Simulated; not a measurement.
`CC(C)C(C)(C)O` + `FC(F)(F)[SeH]` → `C[Se]C(F)(F)F` + `CCC(C)(C)O`  (substitution at a C–C bond)

Calculated with an electronic-structure code (gas phase, PBE0-D4/def2-TZVP geometries, no zero-point term in ΔE). CCSD(T)/CBS adds triple-zeta CCSD(T) − MP2 to the extrapolated MP2 energy (def2 sets, frozen cores). For Se outer-core shells are correlated without core-valence functions, which leaves a few kJ/mol of doubt a bond. Scalar relativity is left out up to krypton. One conformer a species, not always the lowest.

`CC(C)C(C)(C)O`:

Cartesian coordinates in Å:
```
C 1.381 1.014 0.662
C 0.222 0.787 -0.300
C 0.734 0.688 -1.730
C -0.687 -0.402 0.083
C -1.216 -0.253 1.504
C -0.004 -1.747 -0.084
O -1.795 -0.440 -0.817
H 1.974 1.873 0.340
H 1.046 1.210 1.682
H 2.051 0.150 0.685
H -0.430 1.672 -0.240
H 1.180 1.636 -2.042
H 1.508 -0.079 -1.821
H -0.071 0.442 -2.424
H -1.665 0.734 1.652
H -0.430 -0.379 2.250
H -1.982 -1.010 1.684
H 0.890 -1.816 0.539
H -0.690 -2.543 0.210
H 0.278 -1.913 -1.124
H -2.292 0.376 -0.709
```

`FC(F)(F)[SeH]`:

```xyz
6

F    -0.089   -0.982    1.405
C     0.181   -0.369    0.255
F     0.124   -1.271   -0.722
F     1.433    0.080    0.306
Se   -1.124    1.075    0.019
H    -0.525    1.467   -1.263
```

`C[Se]C(F)(F)F`:

Z-matrix (Å, degrees):
```
C
Se 1 1.941
H 1 1.088 2 110.2
H 1 1.088 2 110.2 3 -123.2
H 1 1.089 2 105.8 3 118.4
C 2 1.952 1 95.4 3 61.8
F 6 1.331 2 108.7 1 179.9
F 6 1.336 2 112.6 1 -60.4
F 6 1.336 2 112.6 1 60.3
```

`CCC(C)(C)O`:

```xyz
18

C     0.686   -1.375   -1.247
C    -0.158   -0.115   -1.198
C    -0.320    0.525    0.179
C    -1.031   -0.405    1.152
C     1.015    0.981    0.750
O    -1.141    1.666   -0.070
H     0.742   -1.755   -2.269
H     0.267   -2.173   -0.628
H     1.711   -1.195   -0.912
H     0.268    0.647   -1.859
H    -1.163   -0.322   -1.578
H    -1.995   -0.716    0.743
H    -1.213    0.107    2.103
H    -0.438   -1.296    1.369
H     0.863    1.512    1.695
H     1.513    1.659    0.053
H     1.679    0.138    0.953
H    -1.284    2.118    0.766
```

```json
{"level": "CCSD/def2-TZVPP", "ΔE (kJ/mol)": "-6.0"}
{"level": "HF/CBS(def2)", "ΔE (kJ/mol)": "-15.1"}
```

Q: What does CCSD(T)/CBS give? (Best estimate.)

A: The calculation gave: -6.4 kJ/mol. The listed levels differ from it by 0.4, -8.7 kJ/mol.

Largest T1 diagnostic among the species: 0.011.

The D4 term adds +5.5 kJ/mol with B3LYP and +3.3 kJ/mol with PBE0; it sums over pairs of atoms, weighted by their polarisabilities, and B3LYP, whose exchange is more repulsive, gets the larger term. In def2-TZVPP, CCSD(T) changes the Hartree–Fock value by +9.8 kJ/mol (the triples alone add +0.9 kJ/mol) and MP2 changes it by +9.0 kJ/mol.

CCSD(T)/CBS has its own doubt, a few kJ/mol and more with outer-core shells, so smaller differences from it don't rank the levels.

B3LYP here is the variant with VWN-RPA as its local correlation; programs differ in this.

Wall-clock times of runs on species here (6 to 21 atoms): PBE0-D4/def2-TZVPP single point (4 runs), 1.9 to 6.5 s each on 2 to 4 threads, plus one NVIDIA H100 GPU for 2 of the runs; PBE0-D4/def2-TZVP relaxation (4 runs), 8.5 to 28 s each on 2 to 4 threads, plus one NVIDIA H100 GPU for 2 of the runs; CCSD(T)/def2-TZVPP single point (4 runs), 9 s to 5.6 min each on 2 to 4 threads, plus one NVIDIA H100 GPU for 2 of the runs; PBE0-D4/def2-TZVP vibrational analysis (2 runs), 55 s to 2.4 min each on 4 threads. They ran on AMD EPYC 7R13 or Arm Neoverse V2. The hosts and some GPUs were shared with other jobs. The program was a development build.
